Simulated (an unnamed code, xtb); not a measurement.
## Relative energy of two structures of CH6GeOSn

Structure X: a singlet given by its coordinates. Structure Y: a singlet given by its coordinates. Both are isolated molecules in the gas phase, relaxed with BLYP-D3(BJ)/def2-SVP.

X (Å):

```yaml
atoms:
  - { symbol: C, position_ang: [-2.1184, -1.1099, 0.5112] }
  - { symbol: Ge, position_ang: [-1.8954, -1.9355, -1.3376] }
  - { symbol: O, position_ang: [-1.0350, -0.2399, -2.0697] }
  - { symbol: Sn, position_ang: [1.0386, -0.9024, -1.4204] }
  - { symbol: H, position_ang: [-3.1125, -0.6185, 0.5570] }
  - { symbol: H, position_ang: [-2.0900, -1.9008, 1.2896] }
  - { symbol: H, position_ang: [-1.3454, -0.3500, 0.7444] }
  - { symbol: H, position_ang: [-1.0803, -0.2825, -3.0470] }
  - { symbol: H, position_ang: [1.2621, -1.6414, -3.0708] }
  - { symbol: H, position_ang: [-0.1916, -2.4457, -1.0211] }
```

Close contacts (Å): C1–Ge2 2.04, Ge2–O3 2.04, Ge2–Sn4 3.11, O3–Sn4 2.27, C1–H5 1.11, C1–H6 1.11, C1–H7 1.11, Ge2–H10 1.81, O3–H8 0.98, Sn4–H9 1.82, Sn4–H10 2.01.

Y (Å):

```json
{"atom": "C", "x (Å)": "-0.4615", "y (Å)": "0.1046", "z (Å)": "-0.8210"}
{"atom": "Ge", "x (Å)": "-1.3860", "y (Å)": "-1.3159", "z (Å)": "-1.8398"}
{"atom": "O", "x (Å)": "-0.8851", "y (Å)": "-2.9316", "z (Å)": "-1.1742"}
{"atom": "Sn", "x (Å)": "-1.1314", "y (Å)": "-3.6827", "z (Å)": "0.6997"}
{"atom": "H", "x (Å)": "-0.7691", "y (Å)": "0.0522", "z (Å)": "0.2414"}
{"atom": "H", "x (Å)": "0.6348", "y (Å)": "-0.0347", "z (Å)": "-0.8906"}
{"atom": "H", "x (Å)": "-0.7221", "y (Å)": "1.1046", "z (Å)": "-1.2213"}
{"atom": "H", "x (Å)": "-0.9579", "y (Å)": "-1.3182", "z (Å)": "-3.3376"}
{"atom": "H", "x (Å)": "-2.0347", "y (Å)": "-2.2200", "z (Å)": "1.3594"}
{"atom": "H", "x (Å)": "-2.9358", "y (Å)": "-1.1714", "z (Å)": "-1.7194"}
```

Close contacts (Å): C1–Ge2 1.98, Ge2–O3 1.82, O3–Sn4 2.03, C1–H5 1.11, C1–H6 1.11, C1–H7 1.11, Ge2–H8 1.56, Ge2–H10 1.56, Sn4–H9 1.84.

Task: Which of the two would you expect CCSD(T)/def2-SVP + ΔMP2/def2-TZVPP electronic energies to favour?

Result: Structure Y; the calculation gives E(Y) − E(X) = −44.7 kJ/mol.

The same difference at several levels:

```
                             level              geometry  E(Y) − E(X) (kJ/mol)  departure from the last row (kJ/mol)  job, with rough time for the two
              BLYP-D3(BJ)/def2-SVP  BLYP-D3(BJ)/def2-SVP                    −8.0                                 +36.7             optimisation, 2.1 min
                       HF/def2-SVP  BLYP-D3(BJ)/def2-SVP                   −69.0                                 −24.2           part of the CCSD(T) run
                      MP2/def2-SVP  BLYP-D3(BJ)/def2-SVP                   −57.6                                 −12.9           part of the CCSD(T) run
                  CCSD(T)/def2-SVP  BLYP-D3(BJ)/def2-SVP                   −47.1                                  −2.4                      single point
CCSD(T)/def2-SVP + ΔMP2/def2-TZVPP  BLYP-D3(BJ)/def2-SVP                   −44.7                                                      single point, 72 s
```

None of the levels shown reverses the order. The largest departure from CCSD(T)/def2-SVP + ΔMP2/def2-TZVPP is that of BLYP-D3(BJ)/def2-SVP, 36.7 kJ/mol. Levels run at GFN2-xTB geometries aren't shown. The last row adds to CCSD(T) the change of the MP2 difference between the two basis sets, here +2.4 kJ/mol.

With harmonic frequencies from BLYP-D3(BJ)/def2-SVP (ideal gas, rigid rotor, one conformer each, 298.15 K, 1 atm): the zero-point term adds −5.1 kJ/mol; ΔH is −49.3 and ΔG −52.6 kJ/mol.

The correlated steps freeze 15 core orbitals; the filled d shell of Ge and Sn is correlated, in a basis made for valence electrons. Atoms past krypton carry core potentials in the def2 sets and no spin–orbit term is included. Programs: unnamed code; the last row on 2 threads of Arm Neoverse V1 on a shared host.

Run times: 14 timed runs behind this (inputs of 10 atoms) needed 0.21 to 89 s of wall time each (median 11 s), on 2 threads of Arm Neoverse V1. The machines were shared, and the unnamed code was a development build.
